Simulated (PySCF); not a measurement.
Unrelated species, one level of theory. Computed with TDDFT PBE0/def2-SVPD, vertical, gas phase, core orbitals frozen in the response in PySCF. Geometries: GFN2-xTB; one conformer of each isolated species. Triplets are in the Tamm–Dancoff approximation.

Question: Rank by computed HOMO–LUMO gap, lowest first.
A. `N#Cc1ccc(F)cc1`
B. `F[C@@H]1C[C@H](F)[Si@@H]1Cl`
C. `C=C/C(C)=C/[S@@](C)=O`
D. `O=C1OCC=C1[SiH](F)F`

Answer: C (5.15 eV), A (6.17 eV), D (6.31 eV), B (7.34 eV).

```
                     SMILES  gap (eV)  LUMO (eV)  T1 (eV)  HOMO (eV)  S1 (eV)    S1 mainly
      C=C/C(C)=C/[S@@](C)=O      5.15      -1.46     3.08      -6.61     4.22    H→L (90%)
             N#Cc1ccc(F)cc1      6.17      -1.68     3.76      -7.85     5.23  H→L+1 (60%)
        O=C1OCC=C1[SiH](F)F      6.31      -2.18     3.93      -8.49     4.68    H→L (96%)
F[C@@H]1C[C@H](F)[Si@@H]1Cl      7.34      -0.70     5.38      -8.04     5.88    H→L (98%)
```

H and L stand for HOMO and LUMO.

- `C=C/C(C)=C/[S@@](C)=O`: Löwdin shares by element: HOMO oxygen 37%, sulfur 24%, carbon 17% or more (atoms not listed hold the other 22%); LUMO carbon 73% or more (atoms not listed hold the other 27%).
- `N#Cc1ccc(F)cc1`: Löwdin shares by element: HOMO carbon 35% or more, nitrogen 14%, fluorine 9% (atoms not listed hold the other 41%); LUMO carbon 45% or more, nitrogen 12% (atoms not listed hold the other 43%).
- `O=C1OCC=C1[SiH](F)F`: Löwdin shares by element: HOMO oxygen 74%, carbon 19% or more; LUMO carbon 65% or more, oxygen 9% or more (atoms not listed hold the other 26%).
- `F[C@@H]1C[C@H](F)[Si@@H]1Cl`: Löwdin shares by element: HOMO carbon 37% or more, silicon 18%, fluorine 13% or more (atoms not listed hold the other 33%); LUMO silicon 28%, carbon 22% or more, chlorine 20% (atoms not listed hold the other 31%).

Run times: 4 timed runs behind this (TDDFT PBE0/def2-SVPD; inputs of 12 to 18 atoms) took 31 to 88 s of wall time each, on one thread of various AMD EPYC and Arm Neoverse processors (where recorded). Some hosts were shared, so the times are rough.
